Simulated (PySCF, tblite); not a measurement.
Isomers of C4H7FO3Si, one GFN2-xTB conformer each. Single-point energies are computed at PBE0/pcSseg-1 (PySCF, gas phase, no added dispersion term), electronic only.

```csv
SMILES,GFN2-xTB relative energy (kcal/mol)
OCC1=C(O[SiH2]O)[C@H]1F,12.0
C[C@@H](F)[Si@H](C=O)C(=O)O,64.1
CO[C@H]1OC=C(F)[SiH2]O1,0.0
```

Conformers: `[OH:1][CH2:2][C:3]1=[C:4]([O:5][SiH2:6][OH:7])[C@H:8]1[F:9]` with H–O1–C2–C3 -174°, O1–C2–C3–C4 20°, C3–C4–O5–Si6 12°, C4–O5–Si6–O7 -4°, O5–Si6–O7–H -20°; `[CH3:1][C@@H:2]([F:3])[Si@H:4]([CH:5]=[O:6])[C:7](=[O:8])[OH:9]` with C1–C2–Si4–C5 -177°, C2–Si4–C5–O6 -112°, C2–Si4–C7–O8 -149°, Si4–C7–O9–H 176°; `[CH3:1][O:2][C@H:3]1[O:4][CH:5]=[C:6]([F:7])[SiH2:8][O:9]1` with C1–O2–C3–O4 65°, O2–C3–O4–C5 69°, C3–O4–C5–C6 14°, C5–C6–Si8–O9 7°, C6–Si8–O9–C3 -42°.

**Question.** What does PBE0/pcSseg-1 give for the same structures?

**Answer.** 
| SMILES | PBE0/pcSseg-1 E (Eh) | PBE0/pcSseg-1 (kcal/mol) | GFN2-xTB (kcal/mol) | point group |
| --- | --- | --- | --- | --- |
| C[C@@H](F)[Si@H](C=O)C(=O)O | -770.93477 | 0.0 | 64.1 | C1 |
| CO[C@H]1OC=C(F)[SiH2]O1 | -770.93440 | 0.2 | 0.0 | C1 |
| OCC1=C(O[SiH2]O)[C@H]1F | -770.93224 | 1.6 | 12.0 | C1 |

GFN2-xTB puts CO[C@H]1OC=C(F)[SiH2]O1 lowest instead; measured from each level's own lowest isomer, the values differ by up to 64.1 kcal/mol (C[C@@H](F)[Si@H](C=O)C(=O)O: 64.1 against 0.0). As drawn, the lowest has a C=O bond, a C(=O)–O unit and an Si–C bond, which the highest lacks; the highest has a three-membered ring, an Si–O bond and a C=C bond outside aromatic rings, which the lowest lacks. Neighbours under 2.5 kcal/mol apart (C[C@@H](F)[Si@H](C=O)C(=O)O and CO[C@H]1OC=C(F)[SiH2]O1; CO[C@H]1OC=C(F)[SiH2]O1 and OCC1=C(O[SiH2]O)[C@H]1F) can change places with a better method, another conformer or zero-point energy.

**Question.** Which frontier levels, dipoles and rotational constants go with these structures?

**Answer.** 
```tsv
SMILES	HOMO (eV, PBE0/pcSseg-1)	LUMO (eV)	dipole (D)	A, B, C (MHz)
C[C@@H](F)[Si@H](C=O)C(=O)O	-7.20	-1.73	2.74	1541, 1078, 747.6
CO[C@H]1OC=C(F)[SiH2]O1	-6.88	0.05	2.12	2163, 1170, 973.4
OCC1=C(O[SiH2]O)[C@H]1F	-7.24	0.30	3.68	1708, 1046, 691.4
```

**Question.** What happens when harmonic zero-point energies from GFN2-xTB frequencies are added?

**Answer.** 
```csv
SMILES,ZPE (kcal/mol),electronic (kcal/mol),with ZPE (kcal/mol)
C[C@@H](F)[Si@H](C=O)C(=O)O,66.1,0.0,0.0
CO[C@H]1OC=C(F)[SiH2]O1,67.5,0.2,1.6
OCC1=C(O[SiH2]O)[C@H]1F,65.7,1.6,1.2
```

The zero-point energies span 1.8 kcal/mol. The lowest isomer stays, but the order above it changes.

Wall time of the runs with 16 atoms in the input: PBE0/pcSseg-1 NMR shielding in PySCF (3 runs), 38 to 63 s each. They ran on one thread of Arm Neoverse N1 or Arm Neoverse V1. The times give a sense of scale. The hosts were shared with other jobs.
